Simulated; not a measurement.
`O[SiH]([SiH3])O[SiH3]` + `C=CCN` → `C=CCN[SiH3]` + `O[SiH](O)[SiH3]`  (ligand exchange at the Si–O bond)

Gas-phase electronic energies from the program, PBE0-D4/def2-TZVP geometries. CBS: MP2 limit from def2 TZ/QZ plus the TZ coupled-cluster correction, frozen cores. This one scheme is used for every species. Functionals use def2-TZVPP. One conformer a species, not always the lowest.

```json
{"species": "`O[SiH]([SiH3])O[SiH3]`", "BHLYP energy (Eh)": "-1023.89450"}
{"species": "`C=CCN`", "BHLYP energy (Eh)": "-173.20810"}
{"species": "`C=CCN[SiH3]`", "BHLYP energy (Eh)": "-463.93243"}
{"species": "`O[SiH](O)[SiH3]`", "BHLYP energy (Eh)": "-733.14973"}
```

Q: Work out ΔE.

A: ΔE = (-463.93243) + (-733.14973) − (-1023.89450) − (-173.20810) = 0.02044 Eh = +53.7 kJ/mol. CCSD(T)/CBS gives +50.2 kJ/mol.

Q: What do rigid-rotor, harmonic-oscillator terms from PBE0-D4/def2-TZVP frequencies (298.15 K, 1 bar) make of the CCSD(T)/CBS value? (Estimate.)

A: Computed: ΔZPE = -2.4 kJ/mol, ΔH = +46.8 kJ/mol, ΔS = -17 J/(mol·K), ΔG = +52.0 kJ/mol. Modes under 50 cm⁻¹ make the entropy rough.

Largest T1 diagnostic among the species: 0.013.

At CCSD(T), def2-SVP lies −4.5 kJ/mol from the extrapolated value and def2-TZVPP −0.4 kJ/mol. From PBE to PBE0 (25 % exact exchange), in def2-TZVPP and without D4, ΔE moves by +3.7 kJ/mol. Leaving LDA and LC-ωPBE aside and taking each functional with its dispersion term where it has one, the values, not all of them listed here, spread over 16.3 kJ/mol, from revPBE-D4 to BHLYP-D4. LDA lies −4.6 kJ/mol from PBE without D4.

Wall-clock times of runs on species here (10 to 14 atoms): revPBE-D4/def2-TZVPP single point (4 runs), 1.5 to 7 s each on 2 to 4 threads; PBE0-D4/def2-TZVP vibrational analysis (4 runs), 72 s to 4.2 min each on 2 to 4 threads, plus one NVIDIA H100 GPU for 2 of the runs. The processor was AMD EPYC 7R13 (where recorded). Some hosts and some GPUs were shared, so the times are rough. The program was a development build.
